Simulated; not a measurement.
Gas-phase reaction R1 → P1 + P2, each structure at its B3LYP-D3(BJ)/def2-SVP stationary point, reached from a drawn start (curvature not checked).
P1: H atom, charge 0, multiplicity 2.
R1, C5H14O2Si (SMILES CCO[SiH](C)OCC) (charge 0, multiplicity 1):
```json
[
 {"atom": "C", "x (Å)": "3.4849", "y (Å)": "-0.8495", "z (Å)": "0.3416"},
 {"atom": "C", "x (Å)": "2.1484", "y (Å)": "-0.4300", "z (Å)": "-0.2408"},
 {"atom": "O", "x (Å)": "1.5462", "y (Å)": "0.5298", "z (Å)": "0.6118"},
 {"atom": "Si", "x (Å)": "0.0074", "y (Å)": "1.1205", "z (Å)": "0.4482"},
 {"atom": "C", "x (Å)": "-0.2095", "y (Å)": "2.0810", "z (Å)": "-1.1455"},
 {"atom": "O", "x (Å)": "-1.0139", "y (Å)": "-0.1985", "z (Å)": "0.4590"},
 {"atom": "C", "x (Å)": "-2.4187", "y (Å)": "-0.1792", "z (Å)": "0.3092"},
 {"atom": "C", "x (Å)": "-2.9573", "y (Å)": "-1.5944", "z (Å)": "0.4124"},
 {"atom": "H", "x (Å)": "4.1497", "y (Å)": "0.0220", "z (Å)": "0.4462"},
 {"atom": "H", "x (Å)": "3.3448", "y (Å)": "-1.2933", "z (Å)": "1.3393"},
 {"atom": "H", "x (Å)": "3.9775", "y (Å)": "-1.5912", "z (Å)": "-0.3073"},
 {"atom": "H", "x (Å)": "2.2928", "y (Å)": "-0.0028", "z (Å)": "-1.2528"},
 {"atom": "H", "x (Å)": "1.4843", "y (Å)": "-1.3069", "z (Å)": "-0.3505"},
 {"atom": "H", "x (Å)": "-0.2228", "y (Å)": "1.9861", "z (Å)": "1.6353"},
 {"atom": "H", "x (Å)": "0.5158", "y (Å)": "2.9086", "z (Å)": "-1.2039"},
 {"atom": "H", "x (Å)": "-1.2207", "y (Å)": "2.5148", "z (Å)": "-1.2170"},
 {"atom": "H", "x (Å)": "-0.0604", "y (Å)": "1.4303", "z (Å)": "-2.0227"},
 {"atom": "H", "x (Å)": "-2.8808", "y (Å)": "0.4579", "z (Å)": "1.0894"},
 {"atom": "H", "x (Å)": "-2.6982", "y (Å)": "0.2607", "z (Å)": "-0.6687"},
 {"atom": "H", "x (Å)": "-2.6997", "y (Å)": "-2.0311", "z (Å)": "1.3895"},
 {"atom": "H", "x (Å)": "-4.0531", "y (Å)": "-1.6056", "z (Å)": "0.2992"},
 {"atom": "H", "x (Å)": "-2.5167", "y (Å)": "-2.2295", "z (Å)": "-0.3718"}
]
```
P2, C5H13O2Si (SMILES CCO[Si](C)OCC) (charge 0, multiplicity 2, Z-matrix in Å and degrees):
```
O
C 1 1.4140
H 2 1.1074 1 110.49
H 2 1.1078 3 106.75 1 119.79
C 2 1.5176 3 110.07 4 119.29
H 5 1.1010 2 110.38 3 -179.28
H 5 1.1011 6 108.05 2 120.79
H 5 1.1017 6 108.58 7 117.59
Si 1 1.6804 2 127.39 3 51.40
O 9 1.6678 1 105.03 2 -174.19
C 10 1.4180 9 126.73 1 43.37
H 11 1.1032 10 106.79 9 -157.86
H 11 1.1046 12 107.40 10 -118.03
C 11 1.5216 12 110.05 13 -120.20
H 14 1.1011 11 110.55 12 -62.63
H 14 1.1021 15 108.52 11 -121.56
H 14 1.1023 15 108.02 16 -116.96
C 9 1.8882 10 105.80 11 161.06
H 18 1.1007 9 110.66 10 60.42
H 18 1.1011 19 108.49 9 -122.11
H 18 1.1034 19 108.75 20 -118.39
```

P less R. No zero-point or thermal terms; singlets are restricted closed shells; open shells are unrestricted. One arrangement of each flexible species, with no search for the lowest.

Codes used: unnamed code (Gaussian orbitals). Each number belongs to the level named beside it.

### Question
One of these levels gives 81.00 kcal/mol for the reaction energy. Which?
A) HF/cc-pV(Q+d)Z
B) PBE/def2-TZVPP
C) SVWN5/def2-TZVPP

### Answer
A, HF/cc-pV(Q+d)Z. The others give 100.82 (SVWN5/def2-TZVPP), 91.38 (PBE/def2-TZVPP)

The program is an electronic-structure code.
